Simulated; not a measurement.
## Worked example: the step energy

An elementary step of CH₃F₃OSi, closed shell (CH₃F₃OSi ([CH3][O][Si]([F])([F])[F]) → CH₂F₂OSi ([F][Si]1([F])[CH2][O]1) + HF; Si–F, C–H broken or loosened, Si–C, F–H formed or tightened). “Start” and “end” are the PBE0-D4/def2-TZVP structures reached by relaxing down either side of its saddle point, with the molecules still in contact.

Computed with an electronic-structure code (basis: def2-TZVPP and def2-QZVPP); correlated methods freeze the cores.

Energies in eV:

| quantity | end | start |
| --- | --- | --- |
| Hartree–Fock, triple zeta (X = 3) | -19103.53527 | -19107.74801 |
| Hartree–Fock, quadruple zeta (X = 4) | -19104.33012 | -19108.57857 |
| MP2 correlation, X = 3 | -34.82746 | -34.30930 |
| MP2 correlation, X = 4 | -37.92799 | -37.39402 |
| CCSD(T) correlation, X = 3 | -36.32511 | -35.81677 |

Work out the step energy at the basis limit: extrapolate Hartree–Fock as E(X) = E∞ + A exp(−7.88 √X) and the MP2 correlation as E(X) = E∞ + B X^−2.97 (the exponents that Neese and Valeev fitted for def2-TZVPP and QZVPP), then add CCSD(T) − MP2 in triple zeta.

Each step is linear, so take the differences first (end − start): Hartree–Fock 4.21274 (X = 3) and 4.24845 (X = 4); MP2 correlation -0.51816 and -0.53397; CCSD(T) correlation -0.50834.
Two points give E∞ = E(4) + w [E(4) − E(3)], with w = 1/(exp(7.88 (2 − √3)) − 1) = 0.1377 for Hartree–Fock and w = 1/((4/3)^2.97 − 1) = 0.7407 for the correlation.
Hartree–Fock: 4.24845 + 0.1377 × 0.03571 = 4.2534 eV.
MP2 correlation: -0.53397 + 0.7407 × (-0.01581) = -0.5457 eV.
CCSD(T) − MP2: -0.50834 − (-0.51816) = 0.0098 eV.
Sum: 4.2534 + (-0.5457) + 0.0098 = 3.7175 eV, or 85.73 kcal/mol. Plain CCSD(T) in triple zeta gives 3.7044 eV, so the larger basis shifts the result by 0.0131 eV.

T1 diagnostic: at most 0.013.

Labels in which every atom is bracketed show which atoms are joined, not bond orders.

For scale, one of the runs: CCSD(T)/def2-TZVPP, 239 basis functions, launched by `dft run in.yaml --threads 8 --pin off --events-out ev --progress --plain --max-ram 19148MiB`. Hardware: 8 CPU threads of a Oxide Virtual Turin-like, shared host. Wall time 87 s; peak host memory 5 GiB.
